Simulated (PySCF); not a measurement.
C2H5AsF2.
SMILES with atom numbers: `[F:1][CH:2]([F:3])[CH2:4][AsH2:5]` (hydrogens: H6 on C2; H7, H8 on C4; H9, H10 on As5)

Level of theory: PySCF, PBE0-D3(BJ)/def2-SVP geometry optimisation, gas phase.

(1) List the bond lengths, angles and torsions at this level.

Results:

(1) 
| bond | length (Å) | order |
| --- | --- | --- |
| F1–C2, C2–F3 | 1.354 | single |
| C2–C4 | 1.503 | single |
| C4–As5 | 1.993 | single |
| C2–H6 | 1.106 | single |
| C4–H7, C4–H8 | 1.099 | single |
| As5–H9, As5–H10 | 1.526 | single |

Bonds in one row agree within 0.01 Å and their mean is given. Orders are formal, as drawn. A selection of angles:
| angle | degrees |
| --- | --- |
| F1–C2–F3 | 107.5 |
| F1–C2–C4 | 110.2 |
| F1–C2–H6 | 107.7 |
| F3–C2–C4 | 110.7 |
| C4–C2–H6 | 112.8 |
| C2–C4–As5 | 112.1 |
| C2–C4–H7 | 109.4 |
| As5–C4–H7 | 110.9 |
| As5–C4–H8 | 107.5 |
| H7–C4–H8 | 108.2 |
| C4–As5–H9 | 95.1 |
| C4–As5–H10 | 92.9 |
| H9–As5–H10 | 91.8 |

Dihedral angles: F1–C2–C4–As5 -58° (synclinal). The mirror-image conformer, all signs reversed, is as good.

As5 (arsenic bonded to C and 2 H) is pyramidal (angles 95.1°, 92.9° and 91.8°, sum 279.7°, 0.90 Å off the plane of its three neighbours).

PBE0-D3(BJ)/def2-SVP frequencies: not computed here. One conformer, not necessarily the lowest (F1–C2–C4–As5 -58°, C2–C4–As5–H 82° and 174°).

Run time: the PBE0-D3(BJ)/def2-SVP geometry optimisation behind this (10 atoms in its input) took 33 s of wall time on one thread (processor not recorded).
